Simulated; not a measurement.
ClFH₅NSi₂, SMILES `F[SiH](Cl)N[SiH3]`. The species carries charge 0 and has multiplicity 1.

```xyz
10

F     0.8385    2.3747   -0.4032
Si   -0.3712    1.3472   -0.5137
Cl   -2.0484    2.4144   -0.0521
N    -0.2243    0.0469    0.5634
Si    0.5330   -1.4890    0.2771
H    -0.4111    0.8735   -1.9050
H    -0.5709    0.2111    1.4993
H     1.7328   -1.6752    1.1338
H    -0.4110   -2.6028    0.5520
H     0.9326   -1.5007   -1.1515
```

(1) What are the harmonic wavenumbers in cm⁻¹ at PBE0-D4/def2-TZVP (finite differences of forces, unscaled)? (Best estimate.)

(2) Is this a minimum?

(3) Give the ideal-gas thermochemistry at 298.15 K and 1 bar (rigid rotor, harmonic oscillator; point group C1, symmetry number 1).

(4) Rotational constants (cm⁻¹)?

Results:

(1) The program gave: 32, 82, 141, 200, 276, 319, 405, 553, 639, 712, 766, 828, 862, 902, 934, 951, 966, 1008, 1207, 2224, 2228, 2246, 2301, 3598.

(2) Yes, all 24 modes are real.

(3) Zero-point energy 145.8 kJ/mol; H(298) − E = 168.6 kJ/mol; entropy 374.9 J/(mol·K), of which translation 169.5, rotation 118.8, vibration 86.5; G(298) − E = 56.9 kJ/mol. Modes under 100 cm⁻¹ are hindered rotations or soft bends, so the harmonic entropy is rough.

(4) 0.1548, 0.04095, 0.03429.

Wall times of runs on this molecule (10 atoms): PBE0-D4/def2-TZVP relaxation, 51 s; PBE0-D4/def2-TZVP vibrational analysis, 2.6 min. They ran on 4 threads of Arm Neoverse V1. The hosts were shared, so the times are rough. The program was a development build.
